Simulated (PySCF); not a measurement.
A PySCF script (with the pyscf-properties extension) for the NMR shieldings of `[H]/N=C/c1n[se]cc1C#N`, C$_{5}$H$_{3}$N$_{3}$Se, on a GFN2-xTB geometry:

```python
import basis_set_exchange as bse
import numpy as np
from pyscf import gto, dft
from pyscf.prop import nmr

atoms = """
N    -0.883251    2.542639   -0.954362
C    -0.262546    1.645273   -0.603414
C     0.592724    0.601930   -0.198116
C     1.960921    0.704152   -0.190277
Se    2.703203   -0.876891    0.393938
N     1.083219   -1.548754    0.583320
C     0.154556   -0.688753    0.248398
C    -1.247248   -1.067808    0.343121
N    -2.133603   -0.235110    0.019751
H     2.540535    1.562642   -0.477350
H    -1.411607   -2.089760    0.704387
H    -3.095705   -0.550245    0.104577
"""
names = dict.fromkeys(["N", "C", "Se", "H"], "pcSseg-1")
basis = {el: gto.basis.parse(bse.get_basis(n, elements=[el], fmt="nwchem")) for el, n in names.items()}
mol = gto.M(atom=atoms, basis=basis, charge=0, verbose=0)
mf = dft.RKS(mol, xc="PBE0")
mf.grids.level = 2
mf.grids.alignment = dft.numint.BLKSIZE   # the property module wants whole blocks of grid points
mf.conv_tol = 1e-9
mf.kernel()

calc = nmr.RKS(mf)   # GIAO
C = mf.mo_coeff
Co = C[:, mf.mo_occ > 0]
resp = mf.gen_response(singlet=True, hermi=2)
def vind(x):   # induced exchange potential for any number of trial vectors
    d = np.einsum("pi,xij,qj->xpq", C, 2 * x.reshape(-1, C.shape[1], Co.shape[1]), Co, optimize=True)
    return np.einsum("xpq,pi,qj->xij", resp(d - d.transpose(0, 2, 1)), C, Co, optimize=True).ravel()
mo1, _ = nmr.rhf.solve_mo1(calc, with_cphf=vind)
sigma = calc.kernel(mo1)
for i, s in enumerate(sigma):   # ppm
    print("%2d %-2s %9.2f" % (i, mol.atom_pure_symbol(i), np.trace(s) / 3))
```

Problem. What does it print?

Solution. 
```
 0 N     -65.49
 1 C      69.22
 2 C      70.71
 3 C       8.97
 4 Se    763.50
 5 N    -112.41
 6 C      13.08
 7 C      18.98
 8 N    -117.43
 9 H      22.29
10 H      22.67
11 H      18.91
```

These numbers come from an equivalent density-fitted implementation of the same equations, which agrees with the script to about 0.01 ppm for H and up to a few tenths of a ppm for heavy atoms, so last digits may differ.

Relativistic effects, spin–orbit coupling among them, are left out; they matter for Se and for the light atoms bonded to it.

Size and cost of the density-fitted run: 192 basis functions, 36 s wall time on 1 thread of an Arm Neoverse V1, shared host; peak memory 0.85 GiB.
